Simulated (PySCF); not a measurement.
**Field gradients at the hydrogen positions**

C7H13P.
Z-matrix (Å and degrees, PBE0-D3(BJ)/def2-SVP geometry), rows numbered from 1:
```
C 
C   1  1.3365
P   2  1.8215  1  126.66
C   3  1.8636  2  100.87  1   113.28
C   4  1.5290  3  112.94  2  -172.01
C   5  1.5317  4  103.40  3  -164.10
C   6  1.5450  5  105.43  4    31.86
C   4  1.5321  3  112.82  2    72.45
H   1  1.0952  2  121.80  3    -4.78
H   1  1.0947  2  121.44  3   174.68
H   2  1.0982  1  118.66  3  -174.55
H   3  1.4295  2   96.86  1    13.67
H   4  1.1039  3  109.43  2   -49.81
H   5  1.1046  4  109.16  3   -46.49
H   5  1.1009  4  113.31  3    72.92
H   6  1.1015  5  109.48  4   -86.59
H   6  1.1003  5  112.35  4   155.19
H   7  1.1003  6  112.00  5   112.18
H   7  1.1005  6  110.73  5  -129.34
H   8  1.1042  4  108.92  3    40.62
H   8  1.1002  4  112.81  3   -77.94
```

Level: PBE0/pcSseg-1 (PySCF, non-relativistic); Q(2H) = 0.00286 b; rigid geometry, the same for H and D, with no vibrational averaging.

Question: Rank these positions by the coupling χzz of a deuteron there, largest first.
A. H10 (vinylic hydrogen)
B. H12 (P–H hydrogen)
C. H18 (methylene hydrogen)
D. H13 (methine hydrogen)
E. H11 (vinylic hydrogen)

Answer: A (204 kHz), E (200 kHz), C (196 kHz), D (191 kHz), B (113 kHz).

Question: Give the electric field gradient Vzz (the principal value of largest size), its asymmetry and the 2H coupling at each hydrogen.

Answer: 
| atom | bonded to | bond length (Å) | Vzz (au) | η | χzz (kHz) |
| --- | --- | --- | --- | --- | --- |
| H9 | C1 | 1.095 | 0.3025 | 0.06 | 203 |
| H10 | C1 | 1.095 | 0.3043 | 0.05 | 204 |
| H11 | C2 | 1.098 | 0.2981 | 0.06 | 200 |
| H12 | P3 | 1.429 | 0.1679 | 0.11 | 113 |
| H13 | C4 | 1.104 | 0.2837 | 0.00 | 191 |
| H14 | C5 | 1.105 | 0.2805 | 0.01 | 189 |
| H15 | C5 | 1.101 | 0.2913 | 0.01 | 196 |
| H16 | C6 | 1.102 | 0.2878 | 0.01 | 193 |
| H17 | C6 | 1.100 | 0.2922 | 0.01 | 196 |
| H18 | C7 | 1.100 | 0.2913 | 0.01 | 196 |
| H19 | C7 | 1.100 | 0.2906 | 0.02 | 195 |
| H20 | C8 | 1.104 | 0.2809 | 0.02 | 189 |
| H21 | C8 | 1.100 | 0.2923 | 0.02 | 196 |

Question: Average by the element that carries the hydrogen.

Answer: on C: 196 kHz over 12 positions, mean bond length 1.100 Å; on P: 113 kHz over 1 position, mean bond length 1.429 Å.

Question: How does χzz go with the bond length over the 12 C–H bonds?

Answer: A straight-line fit has a slope of -16.0 kHz for each 0.01 Å, with a correlation coefficient of -0.99, over lengths from 1.095 to 1.105 Å. The longer bonds have the smaller couplings here.

One conformer (not necessarily the lowest) at the PBE0-D3(BJ)/def2-SVP geometry, without solvent, vibrations or thermal averaging. The small basis limits the accuracy of the gradients.

The run behind these numbers computed NMR shieldings as well. Time: 26 s of wall time; peak memory 0.98 GiB. Hardware: one thread of an Intel Xeon 6975P-C (shared host).
